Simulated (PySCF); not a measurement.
[Lr(NH3)]3+ at several levels of theory

Computed with PySCF 2.14.0 (density fitting, no spin-orbit coupling) at the geometry relaxed with PBE0:

```xyz
5
[Lr(NH3)]3+ (singlet)
Lr    0.0000    0.0000   -0.0250
N     0.0000    0.0000    2.2438
H     0.9449    0.0000    2.6984
H    -0.4725    0.8183    2.6984
H    -0.4724   -0.8183    2.6984
```

```json
{"level": "PBE0", "basis": "Lr Stuttgart RSC 1997 with ECP60, N def2-SVP, H def2-SVP", "state": "singlet", "HOMO (eV)": "-28.53", "gap (eV)": "7.28", "charge on Lr1 (e)": "2.43", "population of f-type functions on Lr1 (core shells left out)": "14.03", "dipole about the centre of mass (D)": "5.46", "largest force component (eV/Å)": "0.00"}
{"level": "PBE0", "basis": "Lr Stuttgart RSC 1997 with ECP60, N def2-TZVP, H def2-TZVP", "state": "singlet", "HOMO (eV)": "-28.45", "gap (eV)": "7.22", "charge on Lr1 (e)": "2.53", "population of f-type functions on Lr1 (core shells left out)": "14.01", "dipole about the centre of mass (D)": "5.51", "largest force component (eV/Å)": "0.43"}
```

Charges are Mulliken's, which hang on the basis. The relaxation used the grid (50, 194), these runs (75, 302) or, all-electron (x2c bases, spin-free X2C Hamiltonian), (99, 590).

Q: A further run in the first row's basis gives HOMO (eV) -27.25, gap (eV) 5.16, charge on Lr1 (e) 2.38, population of f-type functions on Lr1 (core shells left out) 14.03, dipole about the centre of mass (D) 5.72, largest force component (eV/Å) 0.41. Which level was it?
A. wB97X
B. BP86

A: B. The others give HOMO -30.87 eV (wB97X).

In the first row's basis the gap widens with exact exchange: 5.2 eV for BP86 (none); 7.3 eV for PBE0 (a fixed share); 12.2 eV for wB97X (rising or full at long range).

No other spin state of this charge was computed.

Run times: 4 timed runs behind this (inputs of 5 atoms) needed 9.5 to 20 s of wall time each, on 2 threads of Intel Xeon Platinum 8375C (Ice Lake). The hosts were shared, so the times are rough.
